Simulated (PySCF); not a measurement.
Q: Write Cartesian coordinates for InChI=1S/C8H9/c1-4-6-8(3)7-5-2/h1H,6H2,2-3H3/q+1 as optimised with GFN2-xTB. (Charge +1.)

A: 
```
atom  x, y, z in Å
C1    -3.488    1.473    0.791
C2    -2.357    1.353    0.417
C3    -0.991    1.200   -0.032
C4    -0.329   -0.046    0.387
C5    -1.044   -1.011    1.214
C6     0.957   -0.291   -0.012
C7     2.101   -0.530   -0.364
C8     3.427   -0.803   -0.773
H9    -4.482    1.603    1.104
H10   -0.395    2.056    0.316
H11   -0.952    1.277   -1.129
H12   -0.455   -1.891    1.454
H13   -1.386   -0.519    2.130
H14   -1.972   -1.298    0.707
H15    3.684   -1.850   -0.614
H16    3.565   -0.532   -1.822
H17    4.110   -0.180   -0.187
```

Any rigid rotation of these coordinates is as good. Atoms count from 1 in this order. The C–C distances run from 1.198 Å (C1≡C2, drawn triple) to 1.472 Å (C3–C4, drawn single), a spread of 0.274 Å. The 8 heavy atoms lie in one plane (0.014 Å rms). Of the pairs four or more bonds apart, C2···H14 is among the closest relative to their van der Waals radii: 2.70 Å, 93 % of the sum of Bondi's values. C4 (carbon bonded to 3 C) is planar (angles 120.5°, 120.1° and 119.4°, sum 360.0°, 0.00 Å off the plane of its three neighbours).

Bonds between heavy atoms (Å): C1≡C2 1.198, C2–C3 1.446, C3–C4 1.472, C4–C5 1.458, C4–C6 1.369, C6≡C7 1.221, C7–C8 1.414.

Computed geometry: GFN2-xTB, gas phase.

No GFN2-xTB frequencies stand behind this structure, so it isn't proved a minimum. Torsions: C2–C3–C4–C5 -1°.

One conformer stands for the species.

The TDDFT B3LYP/def2-SVPD run behind this (17 atoms in its input) took 41 s (wall time) on one thread (processor not recorded).
